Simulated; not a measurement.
Starting geometry of a relaxation: ScH2, start shape: bent 90.

```xyz
3

Sc     0.0000     0.0000    -0.9140
H      1.3710     0.0000     0.4570
H     -1.3710     0.0000     0.4570
```
Charge 0, spin multiplicity 2.

What does the optimisation end at, by PBE-D3(BJ)/def2-TZVP, unrestricted?

After 5 energy evaluations the energy has fallen by 6.31 kcal/mol and the intended bonds are there, in a shape that is bent, 116°. The end point (C2v): minimum.

Final geometry:
Bonds (Å): Sc1–H2 1.818, Sc1–H3 1.818; angles (°): H2–Sc1–H3 116.1.

At the end point <S²> = 0.75. The multiplicity was held at 2; other spin states were not compared, and one may lie lower. Bonds are judged by distance (1.2 times the sum of covalent radii, 1.32 for bridging hydrogen, 1.5 where pieces are held stiffly; atoms across a flat four-ring of two O, N, S or halogen bridges, and doubly bridged s-block atoms, are not joined).
